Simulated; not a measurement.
Start from `CCO[SiH2]C` and change one element to get `CCS[SiH2]C`.

PBE0-D4/def2-TZVP geometries, multiplicity 1. Each molecule was computed in one conformer, which needn't be the lowest.

| property | `CCO[SiH2]C` |
| --- | --- |
| HOMO–LUMO gap (ωB97M-V/def2-TZVPP) / eV | 12.66 |
| HOMO energy (B3LYP/def2-TZVPP) / eV | -7.70 |
| LUMO energy (B3LYP/def2-TZVPP) / eV | 0.57 |
| HOMO–LUMO gap (B3LYP/def2-TZVPP) / eV | 8.27 |
| LUMO energy (ωB97M-V/def2-TZVPP) / eV | 2.38 |
| LUMO energy (PBE/def2-TZVPP) / eV | -0.03 |

(1) Give the same properties after the change, and the shifts. (Estimate.)

## Answers

(1) Computed: 
| property | `CCS[SiH2]C` | shift |
| --- | --- | --- |
| HOMO–LUMO gap (ωB97M-V/def2-TZVPP) / eV | 10.84 | -1.82 |
| HOMO energy (B3LYP/def2-TZVPP) / eV | -6.52 | 1.18 |
| LUMO energy (B3LYP/def2-TZVPP) / eV | -0.02 | -0.59 |
| HOMO–LUMO gap (B3LYP/def2-TZVPP) / eV | 6.50 | -1.77 |
| LUMO energy (ωB97M-V/def2-TZVPP) / eV | 1.89 | -0.49 |
| LUMO energy (PBE/def2-TZVPP) / eV | -0.66 | -0.63 |

With PBE0 the HOMO rises by 1.15 eV and the LUMO falls by 0.61 eV, so the gap narrows by about 1.76 eV. PBE moves the HOMO by 0.83 eV and ωB97M-V by 1.33 eV.

Positive LUMOs are unbound, so they and the gaps depend on the basis.

B3LYP here is the variant with VWN-RPA as its local correlation; programs differ in this.

Wall times of runs on species here (15 atoms): PBE0-D4/def2-TZVPP single point (2 runs), 2.1 to 3.2 s each on 2 to 4 threads, plus one NVIDIA H100 GPU for one of the runs; PBE0-D4/def2-TZVP vibrational analysis, 3.4 min on 4 threads. They ran on AMD EPYC 7B13 or AMD EPYC 7R13. The hosts and some GPUs were shared, so the times are rough. The program was a development build.
